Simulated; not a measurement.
The gradient vanishes at this geometry of CH2N, the isomer H2N–C (both hydrogens on nitrogen), reached from a start meant as H2C=N but with the positions of C and N exchanged.

```xyz
4

C      1.2283    -0.2525     0.0268
N     -0.0371     0.0077    -0.0008
H     -0.7692    -0.7232    -0.0229
H     -0.4219     0.9681    -0.0031
```
Charge 0, spin multiplicity 2.

Question: A frequency calculation with PBE/def2-TZVP, unrestricted follows. What does it show?

Answer: Minimum. Harmonic wavenumbers (cm⁻¹): 730, 988, 1418, 1566, 3173, 3174. Another start of this set ends 30.0 kcal/mol lower at this level (the intended structure, SMILES C=[N]; C2v). At this point <S²> = 0.75.
